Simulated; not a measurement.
Values are calculated unless marked as measured or tabulated.
U2+, configuration [Xe] 4f14 5d10 5f4 6p6 7p2 (not the ground configuration). Level of theory: Dirac Kohn-Sham, PBE, spin-unpolarised, spherical densities, finite nucleus; open shells fill j = l - 1/2 first; Fermi nuclear charge, rms radius 5.8571 fm (a radial shooting solver on a logarithmic mesh with Libxc functionals).

Normalised radial functions P(r) = r R(r) (large component), r in bohr:

```
   r/bohr * 6p1/2, o 5f7/2, + 7p3/2 (the largest magnitude, 0.936, reaches the edge; | marks zero, & curves that meet)
0.0006427                             &
0.0008851                             &
 0.001219                             &
 0.001679                             &*
 0.002312                             &*
 0.003183                             &*
 0.004384                             &*
 0.006037                             & *
 0.008314                             o+ *
  0.01145                             o+ *
  0.01577                             o+  *
  0.02171                             o +  *
   0.0299                             o +  *
  0.04118                             o +*
  0.05671                            *|&
   0.0781                       *    +| o
   0.1076                      *   +  |    o
   0.1481                           +*|        o
    0.204                             | +     *   o
   0.2809                             |   +    *  o
   0.3868                          *  |+   o
   0.5327              *      o  +    |
   0.7336         o            *  +   |
     1.01   o                         |   +         *
    1.391      o                      |        +                 *
    1.916             o               |   +                 *
    2.639                     &       |         *
    3.634            +             o  | *
    5.004               +            o*
    6.891                       +     &
     9.49                            +&
    13.07                             &
```

6p1/2: eigenvalue -50.094 eV, 4 radial nodes at r = 0.0523, 0.155, 0.360, 0.819 bohr, <r> = 1.61 bohr, 90 % of the charge inside 2.30 bohr. 5f7/2 (empty): eigenvalue -23.185 eV, 1 radial node at r = 0.442 bohr, <r> = 1.39 bohr, 90 % of the charge inside 2.21 bohr. 7p3/2 (empty): eigenvalue -12.195 eV, 5 radial nodes at r = 0.0622, 0.175, 0.399, 0.888, 2.14 bohr, <r> = 4.22 bohr, 90 % of the charge inside 5.94 bohr.

The run behind this took 0.17 s on one thread (processor not recorded).
